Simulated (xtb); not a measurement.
Relaxation of HfH2Cl2 (start shape: tetrahedral). Method: GFN2-xTB as run in xtb 6.7.1.

```bash
xtb start.xyz --gfn 2 --chrg 0 --uhf 0 --ohess vtight --cycles 600 --iterations 500
```

```xyz
5

Hf     0.023251     0.168197    -0.026343
H      0.690496     1.582590     1.462422
H     -0.306590     1.194373    -1.897227
Cl    -2.454688    -1.064190     0.851431
Cl     2.047501    -1.881035    -0.390353
```

Output:

```
   -------------------------------------------------
          |                Calculation Setup                |
           -------------------------------------------------

          program call               : xtb start.xyz --gfn 2 --chrg 0 --uhf 0 --ohess vtight --cycles 600 --iterations 500
          coordinate file            : start.xyz


molecular fragmentation (1/2 indicates fragments):
11112
# atoms in fragment 1/2:     4     1
 fragment masses (1/2) :      215.95       35.45
CMA distance (Bohr)    :   5.859
constraining FC (au)   :  0.0500

           -------------------------------------------------
          |                 G F N 2 - x T B                 |
           -------------------------------------------------

        Reference                      10.1021/acs.jctc.8b01176
      * Hamiltonian:
        H0-scaling (s, p, d)           1.850000    2.230000    2.230000
        zeta-weighting                 0.500000
      * Dispersion:
        s8                             2.700000
        a1                             0.520000
        a2                             5.000000
        s9                             5.000000
      * Repulsion:
        kExp                           1.500000    1.000000
        rExp                           1.000000
      * Coulomb:
        alpha                          2.000000
        third order                    shell-resolved
        anisotropic                    true
        a3                             3.000000
        a5                             4.000000
        cn-shift                       1.200000
        cn-exp                         4.000000
        max-rad                        5.000000


          ...................................................
          :                      SETUP                      :
          :.................................................:
          :  # basis functions                  32          :
          :  # atomic orbitals                  29          :
          :  # shells                           11          :
          :  # electrons                        20          :
          :  max. iterations                   500          :
          :  Hamiltonian                  GFN2-xTB          :
          :  restarted?                      false          :
          :  GBSA solvation                  false          :
          :  PC potential                    false          :
          :  electronic temp.          300.0000000     K    :
          :  accuracy                    1.0000000          :
          :  -> integral cutoff          0.2500000E+02      :
          :  -> integral neglect         0.1000000E-07      :
          :  -> SCF convergence          0.1000000E-05 Eh   :
          :  -> wf. convergence          0.1000000E-03 e    :
          :  Broyden damping             0.4000000          :
          :  net charge                          0          :
          :  unpaired electrons                  0          :
          ...................................................

 iter      E             dE          RMSdq      gap      omega  full diag
   1     10.2878441  0.102878E+02  0.566E+01    0.55       0.0  T
   2     -4.3918111 -0.146797E+02  0.341E+01    0.00       1.0  T
   3     -9.1132987 -0.472149E+01  0.247E+01    7.65       1.0  T
   4    -10.3202804 -0.120698E+01  0.186E+01    4.00       1.0  T
   5     -9.9973265  0.322954E+00  0.198E+01    4.80       1.0  T
   6    -10.0606457 -0.633192E-01  0.178E+01    6.98       1.0  T
   7    -11.6841227 -0.162348E+01  0.562E+00    2.38       1.0  T
   8    -11.6899770 -0.585437E-02  0.575E+00    2.07       1.0  T
   9    -11.6729645  0.170126E-01  0.470E+00    2.00       1.0  T
  10    -11.6805715 -0.760700E-02  0.433E+00    2.11       1.0  T
  11    -11.6763258  0.424563E-02  0.261E+00    2.65       1.0  T
  12    -11.6801629 -0.383705E-02  0.220E+00    2.72       1.0  T
  13    -11.6910027 -0.108399E-01  0.745E-01    3.09       1.0  T
  14    -11.6892470  0.175570E-02  0.851E-01    3.04       1.0  T
  15    -11.6903443 -0.109725E-02  0.474E-01    3.15       1.0  T
  16    -11.6907469 -0.402650E-03  0.316E-01    3.20       1.0  T
  17    -11.6911774 -0.430447E-03  0.104E-01    3.27       1.0  T
  18    -11.6912273 -0.499109E-04  0.492E-02    3.30       1.0  T
  19    -11.6912187  0.863320E-05  0.474E-02    3.31       1.0  T
  20    -11.6912245 -0.579866E-05  0.293E-02    3.30       1.5  T
  21    -11.6912291 -0.460233E-05  0.238E-03    3.30      18.8  T
  22    -11.6912291 -0.196825E-07  0.140E-03    3.29      32.1  T
  23    -11.6912291 -0.434158E-09  0.773E-04    3.29      57.9  T
  24    -11.6912291  0.210866E-09  0.411E-04    3.29     108.8  T

   *** convergence criteria satisfied after 24 iterations ***

         #    Occupation            Energy/Eh            Energy/eV
      -------------------------------------------------------------
         1        2.0000           -1.0529348             -28.6518
[...]
        21                          0.0378541               1.0301
       ...                                ...                  ...
        29                          0.3502471               9.5307
      -------------------------------------------------------------
                  HL-Gap            0.1293857 Eh            3.5208 eV
             Fermi-level           -0.3706096 Eh          -10.0848 eV

     #   Z          covCN         q      C6AA      α(0)
     1  72 Hf       3.118     1.120   131.728    24.707
     2   1 H        0.829    -0.143     7.435     4.277
     3   1 H        0.829    -0.143     7.435     4.277
     4  17 Cl       0.730    -0.417   112.479    16.222
     5  17 Cl       0.730    -0.417   112.479    16.222

 Mol. C6AA /au·bohr⁶  :       1424.956579
 Mol. C8AA /au·bohr⁸  :      99334.810283
 Mol. α(0) /au        :         65.704938


Wiberg/Mayer (AO) data.
largest (>0.10) Wiberg bond orders for each atom

 ---------------------------------------------------------------------------
     #   Z sym  total        # sym  WBO       # sym  WBO       # sym  WBO
 ---------------------------------------------------------------------------
     1  72 Hf   3.174 --     4 Cl   0.801     5 Cl   0.801     2 H    0.786
                             3 H    0.786
     2   1 H    0.980 --     1 Hf   0.786
     3   1 H    0.980 --     1 Hf   0.786
     4  17 Cl   1.017 --     1 Hf   0.801
     5  17 Cl   1.017 --     1 Hf   0.801
 ---------------------------------------------------------------------------

Topologies differ in total number of bonds
Writing topology from bond orders to xtbtopo.mol

molecular dipole:
                 x           y           z       tot (Debye)
 q only:        0.238       1.722      -0.270
   full:        0.208       1.510      -0.237       3.922
molecular quadrupole (traceless):
                xx          xy          yy          xz          yz          zz
 q only:       -4.986       1.240       0.528       2.924       0.189       4.459
  q+dip:       -7.127       1.753       0.539       4.254       0.329       6.588
   full:       -4.943       1.297       1.260       2.642      -0.015       3.683

           -------------------------------------------------
          |                Geometry Summary                 |
           -------------------------------------------------

      molecular mass/u    :      251.4067354
   center of mass at/Å    :       -0.0267900      -0.1935175       0.0302293
  moments of inertia/u·Å² :        0.1137945E+03   0.2477370E+03   0.3512541E+03
rotational constants/cm⁻¹ :        0.1481410E+00   0.6804648E-01   0.4799270E-01

 * 4 selected distances

     #   Z          #   Z                                           value/Å
     1  72 Hf       2   1 H                                       1.8514813
     1  72 Hf       3   1 H                                       1.8512493 (min)
     1  72 Hf       4  17 Cl                                      2.3432845
     1  72 Hf       5  17 Cl                                      2.3433569 (max)

 * 2 distinct bonds (by element types)

   Z      Z             #   av. dist./Å        max./Å        min./Å
   1 H   72 Hf          2     1.8513653     1.8514813     1.8512493
  17 Cl  72 Hf          2     2.3433207     2.3433569     2.3432845

           -------------------------------------------------
          |               Frequency Printout                |
           -------------------------------------------------
 projected vibrational frequencies (cm⁻¹)
eigval :       -0.00    -0.00    -0.00    -0.00     0.00     0.00
eigval :       80.68   252.95   269.98   311.21   432.10   460.07
eigval :      533.64  1204.51  1243.31
 reduced masses (amu)
   1: 35.62   2: 50.87   3:127.04   4:145.99   5:138.92   6: 61.48   7: 55.83   8: 55.54
   9: 64.15  10:  8.68  11:  1.72  12:  2.90  13:  1.86  14:  2.17  15:  1.46
 IR intensities (km·mol⁻¹)
   1:  2.02   2:  1.57   3:  0.11   4:  1.78   5:  0.59   6:  1.35   7: 15.28   8: 64.84
   9: 97.18  10:132.42  11:  0.00  12:368.45  13:276.96  14:236.38  15: 78.01
 Raman intensities (Ä⁴*amu⁻¹)
   1:  0.00   2:  0.00   3:  0.00   4:  0.00   5:  0.00   6:  0.00   7:  0.00   8:  0.00
   9:  0.00  10:  0.00  11:  0.00  12:  0.00  13:  0.00  14:  0.00  15:  0.00
 output can be read by thermo (or use thermo option).
Molecule has the following symmetry elements: (C2) 2*(sigma)
It seems to be the C2v point group
 writing <g98.out> molden fake output.
 recommended (thermochemical) frequency scaling factor: 1.0
           -------------------------------------------------
          |             Thermodynamic Functions             |
           -------------------------------------------------

c2v symmetry found (for desy threshold:  0.10E+00) used in thermo

          ...................................................
          :                      SETUP                      :
          :.................................................:
          :  # frequencies                           9      :
          :  # imaginary freq.                       0      :
          :  linear?                             false      :
          :  only rotor calc.                    false      :
          :  symmetry                              c2v      :
          :  rotational number                       2      :
          :  scaling factor                  1.0000000      :
          :  rotor cutoff                   50.0000000 cm⁻¹ :
          :  imag. cutoff                  -20.0000000 cm⁻¹ :
          :.................................................:

    mode    ω/cm⁻¹     T·S(HO)/kcal·mol⁻¹    T·S(FR)/kcal·mol⁻¹   T·S(vib)
   ------------------------------------------------------------------------
       1     80.68    -1.15513 ( 87.14%)    -0.91456 ( 12.86%)    -1.12420
       2    252.95    -0.50981 ( 99.85%)    -0.57620 (  0.15%)    -0.50991
       3    269.98    -0.47596 ( 99.88%)    -0.55692 (  0.12%)    -0.47605
   ------------------------------------------------------------------------

   temp. (K)  partition function   enthalpy   heat capacity  entropy
                                   cal/mol     cal/K/mol   cal/K/mol   J/K/mol
 298.15  VIB   10.8                 1810.865     11.269     10.706
         ROT  0.120E+06              888.752      2.981     26.226
         INT  0.130E+07             2699.617     14.250     36.932
         TR   0.386E+28             1481.254      4.968     42.447
         TOT                        4180.8709    19.2178    79.3785   332.1196

       T/K    H(0)-H(T)+PV         H(T)/Eh          T*S/Eh         G(T)/Eh
   ------------------------------------------------------------------------
    298.15    0.666264E-02    0.175715E-01    0.377153E-01   -0.201438E-01
   ------------------------------------------------------------------------

         :::::::::::::::::::::::::::::::::::::::::::::::::::::
         ::                  THERMODYNAMIC                  ::
         :::::::::::::::::::::::::::::::::::::::::::::::::::::
         :: total free energy         -11.773511818142 Eh   ::
         ::.................................................::
         :: total energy              -11.753368063649 Eh   ::
         :: zero point energy           0.010908885813 Eh   ::
         :: G(RRHO) w/o ZPVE           -0.031052640306 Eh   ::
         :: G(RRHO) contrib.           -0.020143754493 Eh   ::
         :::::::::::::::::::::::::::::::::::::::::::::::::::::

optimized geometry written to: xtbopt.xyz


           -------------------------------------------------
          | TOTAL ENERGY              -11.753368063649 Eh   |
          | TOTAL ENTHALPY            -11.735796535885 Eh   |
          | TOTAL FREE ENERGY         -11.773511818142 Eh   |
          | GRADIENT NORM               0.000030630020 Eh/α |
          | HOMO-LUMO GAP               3.520762785780 eV   |
           -------------------------------------------------
```

Outcome: the intended bonds are there, in a shape that is tetrahedral; minimum. Spin–orbit coupling is left out, which matters for heavy atoms. Bonds are judged by distance (1.2 times the sum of covalent radii, 1.32 for bridging hydrogen, 1.5 where pieces are held stiffly; atoms across a flat four-ring of two O, N, S or halogen bridges, and doubly bridged s-block atoms, are not joined).
